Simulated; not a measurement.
All-electron atom: the plutonium ion Pu2+ in [Rn] 5f6.

Calculated with a radial shooting solver on a logarithmic mesh with Libxc functionals: scalar-relativistic Kohn-Sham, PBE, spin-polarised, spherical densities, point nucleus; open shells are filled with parallel spins first (spin-orbit coupling, left out, can overturn this in heavy ions).

Energy parts (eV):
total: -804656.00
kinetic: 956850.86
electron-nucleus: -2045601.03
Hartree: 297449.26
exchange-correlation: -13355.09

Orbitals (lengths in bohr, moments of r in powers of bohr; r(max) is where P^2 peaks; r(90%) holds 90 % of the orbital's charge):
| orbital | occ. | eigenvalue (eV) | <r^2> | <r> | r(90%) | r(max) |
|---|---|---|---|---|---|---|
| 1s up | 1 | -122423.2 | 0.0002455 | 0.01320 | 0.0245 | 0.007795 |
| 1s down | 1 | -122423.2 | 0.0002455 | 0.01320 | 0.0245 | 0.007795 |
| 2s up | 1 | -23087.85 | 0.003660 | 0.05542 | 0.0867 | 0.04666 |
| 2s down | 1 | -23087.84 | 0.003660 | 0.05542 | 0.0867 | 0.04666 |
| 2p up | 3 | -19016.78 | 0.003317 | 0.05200 | 0.0851 | 0.04016 |
| 2p down | 3 | -19016.77 | 0.003317 | 0.05200 | 0.0851 | 0.04016 |
| 3s up | 1 | -5878.058 | 0.02345 | 0.1431 | 0.210 | 0.1323 |
| 3s down | 1 | -5877.487 | 0.02345 | 0.1430 | 0.210 | 0.1323 |
| 3p up | 3 | -4754.760 | 0.02540 | 0.1479 | 0.221 | 0.1357 |
| 3p down | 3 | -4754.161 | 0.02540 | 0.1479 | 0.221 | 0.1357 |
| 3d up | 5 | -3817.113 | 0.02119 | 0.1347 | 0.208 | 0.1110 |
| 3d down | 5 | -3816.649 | 0.02119 | 0.1347 | 0.208 | 0.1110 |
| 4s up | 1 | -1524.957 | 0.1077 | 0.3091 | 0.442 | 0.2942 |
| 4s down | 1 | -1524.586 | 0.1078 | 0.3091 | 0.442 | 0.2942 |
| 4p up | 3 | -1158.602 | 0.1266 | 0.3340 | 0.482 | 0.3157 |
| 4p down | 3 | -1158.299 | 0.1266 | 0.3341 | 0.482 | 0.3157 |
| 4d up | 5 | -802.5636 | 0.1378 | 0.3462 | 0.512 | 0.3185 |
| 4d down | 5 | -802.2296 | 0.1378 | 0.3462 | 0.511 | 0.3186 |
| 4f up | 7 | -429.3064 | 0.1354 | 0.3405 | 0.526 | 0.2755 |
| 4f down | 7 | -428.7630 | 0.1353 | 0.3404 | 0.526 | 0.2756 |
| 5s up | 1 | -350.8580 | 0.4573 | 0.6398 | 0.902 | 0.6085 |
| 5s down | 1 | -349.0046 | 0.4551 | 0.6382 | 0.900 | 0.6077 |
| 5p up | 3 | -236.8264 | 0.5851 | 0.7222 | 1.03 | 0.6778 |
| 5p down | 3 | -234.3428 | 0.5815 | 0.7199 | 1.02 | 0.6764 |
| 5d up | 5 | -120.1448 | 0.8114 | 0.8453 | 1.23 | 0.7640 |
| 5d down | 5 | -117.0274 | 0.8060 | 0.8422 | 1.23 | 0.7613 |
| 5f up | 6 | -16.3172 | 2.312 | 1.366 | 2.22 | 0.9937 |
| 5f down | 0 | -13.1408 | 2.608 | 1.433 | 2.39 | 0.9918 |
| 6s up | 1 | -63.5703 | 2.228 | 1.412 | 2.01 | 1.292 |
| 6s down | 1 | -60.2841 | 2.269 | 1.425 | 2.03 | 1.297 |
| 6p up | 3 | -36.6406 | 3.453 | 1.752 | 2.53 | 1.555 |
| 6p down | 3 | -34.1032 | 3.587 | 1.785 | 2.58 | 1.570 |
| 6d up | 0 | -13.5971 | 8.633 | 2.741 | 4.13 | 2.243 |
| 6d down | 0 | -12.3207 | 9.385 | 2.858 | 4.31 | 2.329 |
| 7s up | 0 | -14.8838 | 13.33 | 3.462 | 4.92 | 3.134 |
| 7s down | 0 | -14.0059 | 13.81 | 3.523 | 5.00 | 3.200 |

The highest occupied level is 5f up at -16.317 eV. The density falls to 0.001 e/bohr^3 at r = 3.73 bohr. Summed over all electrons, <r^2> = 56.68 bohr^2, which gives a Langevin (diamagnetic) susceptibility term of -44.9 x 10^-6 cm^3/mol. For comparison, the ionisation energy in NIST's Atomic Spectra Database is 21.1 eV (semi-empirical). In exact Kohn-Sham theory the highest level is minus the ionisation energy, but local and semilocal functionals leave it too shallow, through self-interaction and a potential that decays too fast; potentials with the right tail come closer. Spin moment in Bohr magnetons: 6.

The calculation behind this needed 0.5 s of wall time on one thread of Arm Neoverse N1. The host was shared with other jobs.
